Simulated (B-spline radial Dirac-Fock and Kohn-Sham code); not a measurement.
**X-ray emission lines of Cf**

System: atomic californium, [Rn] 5f12 (not the ground configuration).

These are calculated numbers from an atomic code on a B-spline grid; the model is Dirac-Fock (average of configuration) total-energy differences with a finite nucleus, the Breit interaction including its frequency dependence, and self-energy and vacuum-polarisation corrections. A line energy is the difference of two single-hole energies; the list is a selection of electric-dipole transitions between resolved j subshells. Correlation and solid-state effects are left out.

| line | energy (eV) | wavelength (Å) |
| --- | --- | --- |
| K-P3 | 134910.3 | 0.091901 |
| K-P2 | 134898.1 | 0.091910 |
| K-O3 | 134676.8 | 0.092061 |
| K-O2 | 134593.9 | 0.092117 |
| Kβ2' (K-N3) | 133639.7 | 0.092775 |
| Kβ2'' (K-N2) | 133306.6 | 0.093007 |
| Kβ1 (K-M3) | 129810.5 | 0.095512 |
| Kβ3 (K-M2) | 128582.2 | 0.096424 |
| Kα1 (K-L3) | 115030.4 | 0.10778 |
| Kα2 (K-L2) | 109828.0 | 0.11289 |
| L1-P3 | 25993.9 | 0.47698 |
| L1-P2 | 25981.7 | 0.47720 |
| Lγ4 (L1-O3) | 25760.4 | 0.48130 |
| L1-O2 | 25677.5 | 0.48285 |
| L2-P1 | 25045.9 | 0.49503 |
| Lγ6 (L2-O4) | 24966.2 | 0.49661 |
| Lγ3 (L1-N3) | 24723.3 | 0.50149 |
| L2-O1 | 24686.8 | 0.50223 |
| Lγ2 (L1-N2) | 24390.2 | 0.50834 |
| Lγ1 (L2-N4) | 24112.5 | 0.51419 |
| Lγ5 (L2-N1) | 23287.7 | 0.53240 |
| Lβ3 (L1-M3) | 20894.1 | 0.59339 |
| Lβ1 (L2-M4) | 20622.4 | 0.60121 |
| L3-P1 | 19843.6 | 0.62481 |
| Lβ5 (L3-O5) | 19776.4 | 0.62693 |
| L3-O4 | 19763.9 | 0.62733 |
| Lβ4 (L1-M2) | 19665.8 | 0.63046 |
| Lβ7 (L3-O1) | 19484.5 | 0.63632 |
| Lβ2 (L3-N5) | 18970.0 | 0.65358 |
| Lβ15 (L3-N4) | 18910.2 | 0.65565 |
